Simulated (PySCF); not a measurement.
Identify the unknown among the candidates.

All candidates are C9H18Si.

- Dipole: 0.08 D [PBE0/pcSseg-1]
- 13C NMR: chemical shifts (computed TMS as zero) by class: 40.5 (1 C), 30.9 (1 C), 30.3 (1 C), 29.0 (1 C), 23.0 (1 C), 17.5 (1 C), 15.3 (1 C), 14.7 (1 C), 10.8 (1 C) ppm [GIAO PBE0/pcSseg-1]
- Rotational structure: rotational constants A, B, C: 1.794, 0.841, 0.720 GHz [PBE0-D3(BJ)/def2-SVP]
- NMR, other nuclei: isotropic shieldings of nuclei other than C and H, by class: 316 (1 Si) ppm [GIAO PBE0/pcSseg-1]
- 1H NMR: chemical shifts (computed TMS as zero) by class: 1.92 (1 H), 1.92 (1 H), 1.90 (1 H), 1.87 (1 H), 1.20 (1 H), 1.07 (1 H), 1.06 (3 H), 1.03 (1 H), 0.84 (1 H), 0.76 (1 H), 0.73 (1 H), 0.68 (1 H), 0.63 (1 H), 0.57 (1 H), 0.50 (1 H), 0.47 (1 H) ppm [GIAO PBE0/pcSseg-1]

Electronic properties: PySCF, gas phase, density fitting. Levels stand in brackets. The structure is a single PBE0-D3(BJ)/def2-SVP conformer in the gas phase; no vibrational or solvent corrections. Each NMR value is the plain mean over a class of atoms that symmetry, rotation or inversion makes alike.

Question: Which candidate is it?
A. `C[C@H]1CC[Si]2(CCCC2)C1`
B. `[SiH3]C[C@]12CCC[C@H]1CCC2`
C. `C[C@H]1CCC[Si]12CCCC2`

Answer: C. It is `C[C@H]1CCC[Si]12CCCC2`. Numbering: `[CH3:1][C@H:2]1[CH2:3][CH2:4][CH2:5][Si:6]12[CH2:7][CH2:8][CH2:9][CH2:10]2`. Its formula, C9H18Si, gives 2 degrees of unsaturation: 2 rings and 0 π bonds in the structure found. 9 carbons fall into 9 classes; from least to most shielded: ring CH2 carbon [C3] (40.5 ppm), ring CH2 carbon [C8] (30.9 ppm), ring CH2 carbon [C9] (30.3 ppm), ring CH2 carbon [C4] (29.0 ppm), ring sp3 carbon bound to silicon [C2] (23.0 ppm), methyl carbon [C1] (17.5 ppm), ring sp3 carbon bound to silicon [C5] (15.3 ppm), ring sp3 carbon bound to silicon [C7] (14.7 ppm), ring sp3 carbon bound to silicon [C10] (10.8 ppm). Hydrogen classes from least to most shielded: 1 H on a ring CH2 carbon, C9 (1.92 ppm), 1 H on a ring CH2 carbon, C8 (1.92 ppm), 1 H on a ring CH2 carbon, C4 (1.90 ppm), 1 H on a ring CH2 carbon, C3 (1.87 ppm), 1 H on a ring CH2 carbon, C4 (1.20 ppm), 1 H on a ring CH2 carbon, C9 (1.07 ppm), 3 H on a methyl carbon, C1 (1.06 ppm, a mean of values up to 0.6 ppm apart in this geometry), 1 H on a ring CH2 carbon, C8 (1.03 ppm), 1 H on a ring CH2 carbon, C3 (0.84 ppm), 1 H on an sp3 carbon bound to silicon, C5 (0.76 ppm), 1 H on an sp3 carbon bound to silicon, C7 (0.73 ppm), 1 H on an sp3 carbon bound to silicon, C2 (0.68 ppm); 4 more classes are left out. The other shieldings belong to: 316 ppm, four-coordinate silicon [Si6]. The optimised geometry has point group C1 and is an asymmetric top.

The others, at the same levels:
- `C[C@H]1CC[Si]2(CCCC2)C1` fails: its computed 13C shifts are 38.7 (1 C), 38.7 (1 C), 30.4 (1 C), 30.3 (1 C), 25.0 (1 C), 23.2 (1 C), 15.5 (1 C), 14.9 (1 C), 14.6 (1 C) ppm, 1H shifts are 1.91 (1 H), 1.90 (1 H), 1.78 (1 H), 1.32 (1 H), 1.08 (3 H), 1.04 (1 H), 1.03 (1 H), 0.82 (1 H), 0.82 (1 H), 0.81 (1 H), 0.79 (1 H), 0.74 (1 H), 0.57 (1 H), 0.40 (1 H), 0.38 (1 H), 0.04 (1 H) ppm and rotational constant A is 2.512 GHz (against 1.794 GHz).
- `[SiH3]C[C@]12CCC[C@H]1CCC2` fails: it has 6 carbon classes against 9; its computed 13C shifts are 51.6 (1 C), 50.3 (1 C), 45.9 (2 C), 36.6 (2 C), 28.1 (2 C), 24.6 (1 C) ppm, 1H shifts are 3.86 (3 H), 1.85 (1 H), 1.70 (2 H), 1.49 (2 H), 1.42 (2 H), 1.41 (2 H), 1.38 (2 H), 1.17 (2 H), 0.86 (2 H) ppm and rotational constant A is 1.714 GHz (against 1.794 GHz).

Wall times with 28 atoms in the input: PBE0/pcSseg-1 NMR shielding (3 runs), 67 s to 3.6 min each; PBE0-D3(BJ)/def2-SVP geometry optimisation (3 runs), 2.6 to 6.2 min each. They ran on one thread of AMD EPYC (where recorded). Each time covers all that its run computed. Some hosts were shared with other jobs.
